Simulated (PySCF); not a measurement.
Species: Cu(NCMe)(vinyl), C4H6CuN (singlet state).
SMILES: `C=[CH][Cu]<-[N]#CC`

The closed-shell ground state was solved at several levels (PySCF, density fitting, gas phase, non-relativistic). Geometry: PBE0-D3(BJ)/def2-SVP; no solvent, vibrations or thermal averaging.

```tsv
level	basis functions	total energy (Eh)	HOMO (eV)	LUMO (eV)	gap (eV)	dipole (D)
PBE0/pcSseg-1 (pcSseg-2 on Cu)	188	-1850.7931	-5.57	-0.64	4.93	9.44
B3LYP/def2-SVPD	182	-1850.9603	-5.41	-1.03	4.38	9.35
B3LYP/pcSseg-1 (pcSseg-2 on Cu)	188	-1851.3658	-5.44	-0.87	4.57	9.26
PBE/pcSseg-1 (pcSseg-2 on Cu)	188	-1850.8013	-4.57	-1.59	2.98	8.52
```

(1) Estimate the row for PBE/pcJ-1 (pcSseg-1 on Cu), a basis of 240 functions; the other rows only guide the guess.

(2) Over all these levels, which gives the widest orbital gap and which the narrowest?

(3) In the pcSseg-1 (pcSseg-2 on Cu) basis, how does the gap go with the fixed share of exact exchange?

(4) How far do the dipole and the HOMO energy spread over the levels?

Results:

(1) Total energy -1850.6179 Eh, HOMO -4.49 eV, LUMO -1.57 eV, gap 2.92 eV, dipole 8.55 D.

(2) PBE0/pcSseg-1 (pcSseg-2 on Cu) (global hybrid, 25 % exact exchange) has the widest, 4.93 eV, and PBE/pcJ-1 (pcSseg-1 on Cu) (GGA) the narrowest, 2.92 eV. Functional and basis both differ between the two, so the spread mixes both effects.

(3) PBE (0 %) 2.98 eV; B3LYP (20 %) 4.57 eV; PBE0 (25 %) 4.93 eV. Each rise in the share widens the gap here.

(4) The dipole runs from 8.52 to 9.44 D (mean 9.03 D) and the HOMO from -5.57 to -4.49 eV.

Wall times with 12 atoms in the input: B3LYP/pcSseg-1 Cu:pcSseg-2 NMR shielding, 20 s; PBE0/pcSseg-1 Cu:pcSseg-2 NMR shielding, 32 s; TDDFT B3LYP/def2-SVPD, 36 s; PBE/pcSseg-1 Cu:pcSseg-2 NMR shielding, 38 s; PBE/pcJ-1 Cu:pcSseg-1 indirect spin-spin coupling, 42 s. They ran on one thread of Arm Neoverse V1. Each time covers all that its run computed. The hosts were shared, so the times are rough.
